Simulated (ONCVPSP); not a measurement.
Am: one change to an ONCV potential, before and after

ONCVPSP 4.0.1 input, shortened (lines: element, Z, core and valence counts, functional; n l f; lmax; l rc ep ncon nbas qcut; lloc lpopt rc5 dvloc0; l nproj debl; icmod fcfact rcfact), PBE, scalar-relativistic:

```
  Am 95.00   13    4        4      upf
    1    0    2.00
    2    0    2.00
    2    1    6.00
    3    0    2.00
    3    1    6.00
    3    2   10.00
    4    0    2.00
    4    1    6.00
    4    2   10.00
    4    3   14.00
    5    0    2.00
    5    1    6.00
    5    2   10.00
    5    3    7.00
    6    0    2.00
    6    1    6.00
    7    0    2.00
    3
    0    2.40    0.00    4    8    4.80
    1    2.35    0.00    3    6    5.80
    2    2.35    0.03    4    9    3.50
    3    1.65    0.00    4    9    8.70
    4    5    1.35    3.00
    0    2    1.00
    1    2    0.70
    2    2    0.60
    3    2    1.50
    0    0.00    0.00
```

In the p channel the program set the typed energies aside and used -0.840, 0.250 Ha. In the d channel the program set the typed energies aside and used 0.050, 0.650 Ha.

All-electron outer shells of the reference configuration (PBE, scalar-relativistic, ld1.x):

| shell | level (eV) | outermost node (bohr) | outermost maximum (bohr) |
| --- | --- | --- | --- |
| 6s | -50.82 | 0.73 | 1.26 |
| 6p | -22.86 | 0.83 | 1.52 |
| 7s | -3.88 | 1.66 | 3.43 |
| 5f | -2.53 | 0.41 | 0.96 |

Change: p: rc 1.92.

Cutoffs: the cutoffs (Ha) at which the residual kinetic energy of the hardest occupied pseudo-wave falls to 1 and 0.1 mHa per electron; they do not see the model core or the augmentation charge, which bear on the density cutoff. Errors are all-electron minus pseudo energies relative to the spin-unpolarised reference configuration.

Question: How do hardness, ghosts and transferability respond?

Answer: The potential gets neither clearly harder nor softer (35 Ha and 71 Ha → 35 Ha and 71 Ha); the f channel sets the loose cutoff, while the largest relative change is in p, which becomes harder; the errors of the 3 common tests hardly move; neither file shows a bound ghost.

```tsv
quantity	base	changed
cutoff, loose	35 Ha	35 Ha
cutoff, tight	71 Ha	71 Ha
loose cutoff by channel	s 8.1 Ha, p 10 Ha, f 35 Ha	s 8.1 Ha, p 13 Ha, f 35 Ha
bound ghosts	none	none
GHOST(+) flags under 300 eV	s at 2.1 eV	s at 2.1 eV, p at 128.6 eV
tests with a reliable result	3 of 4	3 of 4
error for 5f7 6s2 6p6 7s1, meV [ΔE 6.39 eV]	-4.0	-4.0
error for 5f7 6s2 6p6 7s0, meV [ΔE 18.27 eV]	-9.0	-8.8
error for 5f7 6s2 6p6 6d0.5 7s1.5, meV [ΔE 1.35 eV]	-3.1	-3.1
s: phases at 2.44 bohr within 0.05 rad from the reference energy up to (Ha; the scan ends near 5)	0.1	0.1
d: phases at 2.38 bohr within 0.05 rad from the reference energy up to (Ha; the scan ends near 5)	2.7	2.7
f: phases at 1.67 bohr within 0.05 rad from the reference energy up to (Ha; the scan ends near 5)	to the end of the scan	to the end of the scan
```

The phases are scanned on a grid, which can step over a narrow ghost, so a range of agreement may be shorter than given.

Of two timed runs behind this, the shorter took 6.8 s of wall time and the longer 6.9 s, on one thread (processor not recorded).
